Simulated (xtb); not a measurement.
AsF3, charge -2, singlet, at a GFN2-xTB geometry of the parent state (a state made from the parent by changing its charge); xtb with GFN2-xTB.

The xtb input:
```
$ xtb mol.xyz --gfn 2 --chrg -2 --uhf 0 --json

# file mol.xyz
4

F     -1.81709754    -0.89059814     0.07325721
As     0.13359581    -0.30753965     0.03210749
F      1.89596431     0.70904560    -0.05430292
F     -0.56871808     1.30919791    -0.13668175
```

It wrote (shortened):

```
   ID    Z sym.   atoms
    1    9 F      1, 3, 4
    2   33 As     2

           -------------------------------------------------
          |                Calculation Setup                |
           -------------------------------------------------

           -------------------------------------------------
          |                 G F N 2 - x T B                 |
           -------------------------------------------------

          ...................................................
          :                      SETUP                      :
          :.................................................:
          :  # basis functions                  22          :
          :  # atomic orbitals                  21          :
          :  # shells                            9          :
          :  # electrons                        28          :
          :  max. iterations                   250          :
          :  Hamiltonian                  GFN2-xTB          :
          :  restarted?                      false          :
          :  GBSA solvation                  false          :
          :  PC potential                    false          :
          :  electronic temp.          300.0000000     K    :
          :  accuracy                    1.0000000          :
          :  -> integral cutoff          0.2500000E+02      :
          :  -> integral neglect         0.1000000E-07      :
          :  -> SCF convergence          0.1000000E-05 Eh   :
          :  -> wf. convergence          0.1000000E-03 e    :
          :  Broyden damping             0.4000000          :
          :  net charge                         -2          :
          :  unpaired electrons                  0          :
          ...................................................

 iter      E             dE          RMSdq      gap      omega  full diag
   1    -16.8351677 -0.168352E+02  0.122E+01    4.21       0.0  T
   2    -16.8493783 -0.142107E-01  0.101E+01    4.02       1.0  T
   3    -16.8498197 -0.441350E-03  0.737E-01    4.07       1.0  T
   4    -16.8498481 -0.283970E-04  0.408E-01    4.08       1.0  T
   5    -16.8498499 -0.177380E-05  0.164E-01    4.09       1.0  T
   6    -16.8498503 -0.434338E-06  0.478E-02    4.08       1.0  T
   7    -16.8498507 -0.442374E-06  0.354E-03    4.08      14.1  T
   8    -16.8498507 -0.537028E-10  0.561E-04    4.08      89.1  T
   9    -16.8498507 -0.331596E-09  0.697E-05    4.08     717.4  T

[...]
         :: total energy             -16.847613883942 Eh    ::
[...]
        18                          0.5442323              14.8093
        19                          0.6478352              17.6285
        20                          0.7627513              20.7555
        21                          1.2713412              34.5950
      -------------------------------------------------------------
                  HL-Gap            0.1500707 Eh            4.0836 eV
             Fermi-level            0.2561093 Eh            6.9691 eV

     #   Z          covCN         q      C6AA      α(0)
     1   9 F        0.695    -0.642    17.003     4.869
     2  33 As       2.127    -0.273   240.316    29.057
     3   9 F        0.695    -0.642    17.003     4.869
     4   9 F        0.737    -0.442    14.075     4.431

 Mol. C6AA /au·bohr⁶  :        722.786438
 Mol. C8AA /au·bohr⁸  :      33262.071747
 Mol. α(0) /au        :         43.225188

Wiberg/Mayer (AO) data.
largest (>0.10) Wiberg bond orders for each atom

 ---------------------------------------------------------------------------
     #   Z sym  total        # sym  WBO       # sym  WBO       # sym  WBO
 ---------------------------------------------------------------------------
     1   9 F    0.650 --     2 As   0.614
     2  33 As   2.162 --     4 F    0.935     3 F    0.614     1 F    0.614
     3   9 F    0.650 --     2 As   0.614
     4   9 F    0.961 --     2 As   0.935
 ---------------------------------------------------------------------------

Topologies differ in total number of bonds
Writing topology from bond orders to xtbtopo.mol

molecular dipole:
                 x           y           z       tot (Debye)
 q only:        0.311      -0.716       0.075
   full:        0.021      -0.048       0.005       0.132
molecular quadrupole (traceless):
                xx          xy          yy          xz          yz          zz
 q only:      -13.436      -8.368       2.425       0.622       0.795      11.010
  q+dip:      -13.943      -8.154       1.533       0.583       1.030      12.410
   full:      -13.032      -8.319       2.728       0.627       0.693      10.304

           -------------------------------------------------
          | TOTAL ENERGY              -16.847613883942 Eh   |
          | GRADIENT NORM               0.086503102800 Eh/α |
          | HOMO-LUMO GAP               4.083631485086 eV   |
           -------------------------------------------------

normal termination of xtb
```
